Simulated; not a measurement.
Results of a calculation; reference values are marked as such.
Exchange energies: the exact (Fock) value of the Kohn-Sham orbitals and density-functional approximations, in hartree. Species: Ru43+ 1s1; Sc3+ [Ar]; Bh [Rn] 5f14 6d5 7s2. Code: a radial shooting solver on a logarithmic mesh with Libxc functionals. Model: non-relativistic Kohn-Sham, exchange-only B88, spin-polarised, spherical densities, point nucleus. Every spin shell is full or empty, so the densities are truly spherical. Functionals are evaluated on that one density, not self-consistently.

| functional | Ru43+ | Sc3+ | Bh |
|---|---|---|---|
| exact | -13.7453 | -37.2988 | -553.015 |
| LDA | -11.790 | -34.556 | -534.61 |
| PBE | -13.458 | -37.090 | -551.19 |
| PBEsol | -12.875 | -36.075 | -544.19 |
| PW91 | -13.499 | -37.249 | -553.19 |
| PW86 | -13.696 | -37.426 | -550.34 |
| OPTX | -13.662 | -37.366 | -565.33 |
| WC | -13.190 | -36.755 | -549.97 |
| EV93 | -14.254 | -37.592 | -549.80 |
| TPSS | -13.746 | -37.347 | -550.27 |
| SCAN | -13.746 | -37.409 | -552.86 |
| r2SCAN | -13.746 | -37.300 | -551.64 |
| MS2 | -13.746 | -37.288 | -549.22 |
| TASK | -13.746 | -36.225 | -544.04 |
| MVS | -13.746 | -37.233 | -553.13 |

Time and hardware: 3 timed runs behind this took 0.08 to 0.52 s of wall time each, on one thread (processor not recorded).
